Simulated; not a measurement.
Ac4+, 85 electrons, occupied as [Hg] 6p5.

Calculated with a radial shooting solver on a logarithmic mesh with Libxc functionals: Dirac Kohn-Sham, PBE, spin-unpolarised, spherical densities, finite nucleus; open shells are shared between the two j in proportion to 2j + 1; Fermi nuclear charge, rms radius 5.6697 fm.

Energy parts (eV):
| part | energy |
|---|---|
| total | -701249.86 |
| kinetic | 843518.54 |
| electron-nucleus | -1793085.00 |
| Hartree | 260542.49 |
| exchange-correlation | -12225.89 |

Orbitals (lengths in bohr, moments of r in powers of bohr; <r^-3> diverges for s and p1/2; r(max) is where P^2 peaks):
| orbital | occ. | eigenvalue (eV) | r(max) | <r^-3> | <r> | <r^2> |
|---|---|---|---|---|---|---|
| 1s1/2 | 2 | -106792.7 | 0.008617 | - | 0.01434 | 0.0002874 |
| 2s1/2 | 2 | -19724.58 | 0.05105 | - | 0.05946 | 0.004257 |
| 2p1/2 | 2 | -19015.76 | 0.03672 | - | 0.04833 | 0.002951 |
| 2p3/2 | 4 | -15766.28 | 0.04527 | 31330 | 0.05815 | 0.004120 |
| 3s1/2 | 2 | -4944.356 | 0.1439 | - | 0.1547 | 0.02752 |
| 3p1/2 | 2 | -4618.980 | 0.1334 | - | 0.1455 | 0.02479 |
| 3p3/2 | 4 | -3877.024 | 0.1504 | 7660 | 0.1632 | 0.03097 |
| 3d3/2 | 4 | -3349.687 | 0.1160 | 1358 | 0.1410 | 0.02335 |
| 3d5/2 | 6 | -3196.586 | 0.1206 | 1065 | 0.1463 | 0.02500 |
| 4s1/2 | 2 | -1254.753 | 0.3210 | - | 0.3376 | 0.1288 |
| 4p1/2 | 2 | -1109.031 | 0.3172 | - | 0.3365 | 0.1290 |
| 4p3/2 | 4 | -918.9691 | 0.3507 | 1980 | 0.3723 | 0.1575 |
| 4d3/2 | 4 | -683.5026 | 0.3393 | 326.3 | 0.3709 | 0.1587 |
| 4d5/2 | 6 | -648.2567 | 0.3491 | 249.3 | 0.3819 | 0.1679 |
| 4f5/2 | 6 | -339.7318 | 0.2999 | 59.84 | 0.3760 | 0.1665 |
| 4f7/2 | 8 | -330.8534 | 0.3043 | 56.23 | 0.3816 | 0.1713 |
| 5s1/2 | 2 | -296.4100 | 0.6752 | - | 0.7149 | 0.5714 |
| 5p1/2 | 2 | -241.4562 | 0.6977 | - | 0.7476 | 0.6277 |
| 5p3/2 | 4 | -198.7763 | 0.7697 | 442.6 | 0.8272 | 0.7681 |
| 5d3/2 | 4 | -118.3165 | 0.8432 | 58.50 | 0.9421 | 1.009 |
| 5d5/2 | 6 | -112.1079 | 0.8676 | 44.11 | 0.9710 | 1.071 |
| 6s1/2 | 2 | -73.8713 | 1.455 | - | 1.571 | 2.746 |
| 6p1/2 | 1.66667 | -57.9910 | 1.589 | - | 1.738 | 3.373 |
| 6p3/2 | 3.33333 | -50.4530 | 1.763 | 77.73 | 1.926 | 4.133 |

The highest occupied level is 6p3/2 at -50.453 eV. Summed over all electrons, <r^2> = 46.48 bohr^2, which gives a Langevin (diamagnetic) susceptibility term of -36.8 x 10^-6 cm^3/mol. The electron density at the nucleus is 4.846e+06 e/bohr^3.

Time and hardware: the run behind this took 0.23 s (wall time) on one thread (processor not recorded).
